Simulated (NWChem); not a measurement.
System: C2H6O2Si; SMILES O=CCO[SiH3]

NWChem input:

```
start job
memory heap 200 mb stack 900 mb global 1100 mb
geometry units angstroms
  O     -2.208228    -0.291665     0.964437
  C     -1.874922     0.601907     0.247981
  C     -0.507595     0.800713    -0.361520
  O      0.374150    -0.199160     0.003635
  Si     1.932310    -0.413676    -0.394390
  H     -2.575782     1.410142    -0.051524
  H     -0.142367     1.789214    -0.043179
  H     -0.633476     0.840761    -1.454389
  H      2.193360    -1.637498     0.337286
  H      2.737758     0.734494     0.036778
  H      2.081411    -0.533075    -1.849247
end
basis spherical
  * library def2-svp
end
dft
  xc pbe0
  iterations 150
end
driver
  maxiter 120
end
task dft optimize
task dft freq
```

Excerpt of the output:

```
             Northwest Computational Chemistry Package (NWChem) 7.3.0
             --------------------------------------------------------

 CS  symmetry detected

                             Geometry "geometry" -> ""
                             -------------------------

 Output coordinates in angstroms (scale by  1.889725989 to convert to a.u.)

  No.       Tag          Charge          X              Y              Z
 ---- ---------------- ---------- -------------- -------------- --------------
    1 O                    8.0000    -0.80357258     2.34195515     0.00000000
    2 C                    6.0000     0.33527949     1.98714680     0.00000000
    3 C                    6.0000     0.83039475     0.56045156     0.00000000
    4 O                    8.0000    -0.20948988    -0.35015174     0.00000000
    5 Si                  14.0000    -0.17674742    -1.97225887     0.00000000
    6 H                    1.0000     1.17819021     2.71078572     0.00000000
    7 H                    1.0000     1.47236773     0.43143954     0.88491028
    8 H                    1.0000     1.47236773     0.43143954    -0.88491028
    9 H                    1.0000    -1.60246601    -2.23410550     0.00000000
   10 H                    1.0000     0.53222919    -2.47397628     1.18264670
   11 H                    1.0000     0.53222919    -2.47397628    -1.18264670

 Effective nuclear repulsion energy (a.u.)     223.2271099380

      Symmetry information
      --------------------

 Group name             Cs
 Group number              2
 Group order               2
 No. of unique centers     9

                                Z-matrix (autoz)
                                --------

 Units are Angstrom for bonds and degrees for angles

      Type          Name      I     J     K     L     M      Value
      ----------- --------  ----- ----- ----- ----- ----- ----------
    1 Stretch                  1     2                       1.19284
    2 Stretch                  2     3                       1.51017
    3 Stretch                  2     6                       1.11092
    4 Stretch                  3     4                       1.38223
    5 Stretch                  3     7                       1.10084
    6 Stretch                  3     8                       1.10084
    7 Stretch                  4     5                       1.62244
    8 Stretch                  5     9                       1.44956
    9 Stretch                  5    10                       1.46732
   10 Stretch                  5    11                       1.46732
   11 Bend                     1     2     3               126.44301
   12 Bend                     1     2     6               122.04953
   13 Bend                     2     3     4               112.06926
   14 Bend                     2     3     7               107.57247
   15 Bend                     2     3     8               107.57247
   16 Bend                     3     2     6               111.50745
   17 Bend                     3     4     5               130.05153
   18 Bend                     4     3     7               111.19387
   19 Bend                     4     3     8               111.19387
   20 Bend                     4     5     9                99.25056
   21 Bend                     4     5    10               110.58580
   22 Bend                     4     5    11               110.58580
   23 Bend                     7     3     8               106.99927
   24 Bend                     9     5    10               114.42268
   25 Bend                     9     5    11               114.42268
   26 Bend                    10     5    11               107.41238
   27 Torsion                  1     2     3     4          -0.00000
   28 Torsion                  1     2     3     7        -122.52038
   29 Torsion                  1     2     3     8         122.52038
   30 Torsion                  2     3     4     5         180.00000
   31 Torsion                  3     4     5     9         180.00000
   32 Torsion                  3     4     5    10          59.42543
   33 Torsion                  3     4     5    11         -59.42543
   34 Torsion                  4     3     2     6         180.00000
   35 Torsion                  5     4     3     7         -59.56088
   36 Torsion                  5     4     3     8          59.56088
   37 Torsion                  6     2     3     7          57.47962
   38 Torsion                  6     2     3     8         -57.47962

                           NWChem Geometry Optimization
                           ----------------------------

 maximum gradient threshold         (gmax) =   0.000450
 rms gradient threshold             (grms) =   0.000300
 maximum cartesian step threshold   (xmax) =   0.001800
 rms cartesian step threshold       (xrms) =   0.001200
 fixed trust radius                (trust) =   0.300000
 source of zmatrix                         =   autoz

          -------------------
          Energy Minimization
          -------------------

 Using diagonal initial Hessian
 Scaling for Hessian diagonals: bonds = 1.00  angles = 0.25  torsions = 0.10

          --------
          Step   0

                                 NWChem DFT Module
                                 -----------------

[...]

      ----------------------
      Optimization converged
      ----------------------

  Step       Energy      Delta E   Gmax     Grms     Xrms     Xmax
  ---- ---------------- -------- -------- -------- -------- --------
@    8    -519.11399500  4.9D-08  0.00005  0.00001  0.00012  0.00032
                                     ok       ok       ok       ok

                                Z-matrix (autoz)
                                --------

 Units are Angstrom for bonds and degrees for angles

[...]

 Rotational Constants
 --------------------
 A=   0.492112 cm-1  (  0.708023 K)
 B=   0.059625 cm-1  (  0.085785 K)
 C=   0.054752 cm-1  (  0.078774 K)

 Temperature                      =   298.15K
 frequency scaling parameter      =   1.0000

 Zero-Point correction to Energy  =   48.058 kcal/mol  (  0.076585 au)
 Thermal correction to Energy     =   52.364 kcal/mol  (  0.083447 au)
 Thermal correction to Enthalpy   =   52.956 kcal/mol  (  0.084391 au)

 Total Entropy                    =   83.178 cal/mol-K
   - Translational                =   39.387 cal/mol-K (mol. weight =  90.0137)
   - Rotational                   =   26.398 cal/mol-K (symmetry #  =        1)
   - Vibrational                  =   17.393 cal/mol-K

 Cv (constant volume heat capacity) =   21.879 cal/mol-K
   - Translational                  =    2.979 cal/mol-K
   - Rotational                     =    2.979 cal/mol-K
   - Vibrational                    =   15.920 cal/mol-K

[normal modes left out]

 ----------------------------------------------------------------------------
 Normal Eigenvalue ||           Projected Infra Red Intensities
  Mode   [cm**-1]  || [atomic units] [(debye/angs)**2] [(KM/mol)] [arbitrary]
 ------ ---------- || -------------- ----------------- ---------- -----------
    1       -0.000 ||    0.009948           0.230         9.697       1.836
    2       -0.000 ||    0.001199           0.028         1.169       0.221
    3        0.000 ||    0.000443           0.010         0.431       0.082
    4        0.000 ||    0.000579           0.013         0.564       0.107
    5        0.000 ||    0.000002           0.000         0.002       0.000
    6        0.000 ||    0.000933           0.022         0.909       0.172
    7       34.357 ||    0.000863           0.020         0.842       0.159
    8      114.573 ||    0.004570           0.105         4.455       0.843
    9      134.498 ||    0.006026           0.139         5.875       1.112
   10      213.326 ||    0.000005           0.000         0.005       0.001
   11      245.510 ||    0.002263           0.052         2.206       0.418
   12      670.679 ||    0.004968           0.115         4.843       0.917
   13      696.775 ||    0.030246           0.698        29.486       5.582
   14      728.059 ||    0.053173           1.227        51.836       9.813
   15      735.051 ||    0.031780           0.733        30.980       5.865
   16      860.894 ||    0.010141           0.234         9.886       1.871
   17      933.478 ||    0.075001           1.730        73.115      13.842
   18      939.521 ||    0.078003           1.800        76.042      14.396
   19      953.183 ||    0.201981           4.660       196.901      37.276
   20      981.293 ||    0.288575           6.658       281.317      53.257
   21     1109.838 ||    0.000891           0.021         0.868       0.164
   22     1242.115 ||    0.199287           4.598       194.275      36.779
   23     1266.466 ||    0.000041           0.001         0.040       0.008
   24     1393.090 ||    0.031738           0.732        30.940       5.857
   25     1410.533 ||    0.002917           0.067         2.844       0.538
   26     1452.775 ||    0.037230           0.859        36.294       6.871
   27     1912.981 ||    0.176825           4.080       172.378      32.634
   28     2220.079 ||    0.153260           3.536       149.405      28.285
   29     2223.355 ||    0.082611           1.906        80.533      15.246
   30     2287.360 ||    0.096810           2.233        94.375      17.867
   31     2888.901 ||    0.121968           2.814       118.900      22.510
   32     2972.417 ||    0.062846           1.450        61.266      11.598
   33     3011.789 ||    0.020982           0.484        20.454       3.872
 ----------------------------------------------------------------------------
```

Level: PBE0/def2-SVP.
